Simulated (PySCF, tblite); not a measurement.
Isomers of C5H2N3O (doublet state), one GFN2-xTB conformer each. Single-point energies are computed at B3LYP/pcH-1 (PySCF, gas phase, no added dispersion term), electronic only. GFN2-xTB treats the open shell by occupation alone, and not every SCF solution was tested for stability.

| SMILES | GFN2-xTB relative energy (kJ/mol) |
| --- | --- |
| [CH2]OC(C#N)(C#N)C#N | 220.9 |
| C#Cc1ncn([C]=O)n1 | 0.0 |

Conformers: `[CH2:1][O:2][C:3]([C:4]#[N:5])([C:6]#[N:7])[C:8]#[N:9]` (doublet state) with H–C1–O2–C3 161° and -29°, C1–O2–C3–C4 50°; `[CH:1]#[C:2][c:3]1[n:4][cH:5][n:6]([C:7]=[O:8])[n:9]1` (doublet state) with C5–N6–C7–O8 2°.

Q: What does B3LYP/pcH-1 give for the same structures?

A: 
| SMILES | B3LYP/pcH-1 E (Eh) | B3LYP/pcH-1 (kJ/mol) | GFN2-xTB (kJ/mol) | point group |
| --- | --- | --- | --- | --- |
| C#Cc1ncn([C]=O)n1 | -431.07667 | 0.0 | 0.0 | Cs |
| [CH2]OC(C#N)(C#N)C#N | -431.04803 | 75.2 | 220.9 | C1 |

Both levels put the same isomer lowest. As drawn, the lower has an N–N linkage, which the higher lacks.

Q: What happens when harmonic zero-point energies from GFN2-xTB frequencies are added?

A: 
```json
{"SMILES": "C#Cc1ncn([C]=O)n1", "ZPE (kJ/mol)": "164.1", "electronic (kJ/mol)": "0.0", "with ZPE (kJ/mol)": "0.0"}
{"SMILES": "[CH2]OC(C#N)(C#N)C#N", "ZPE (kJ/mol)": "151.0", "electronic (kJ/mol)": "75.2", "with ZPE (kJ/mol)": "62.1"}
```

The zero-point energies span 13.1 kJ/mol. The order is unchanged.

Wall-clock times with 11 atoms in the input: PySCF (2 runs), 56 to 93 s each. They ran on one thread of Arm Neoverse N1 or Arm Neoverse V1. The hosts were shared with other jobs, which can slow a run.
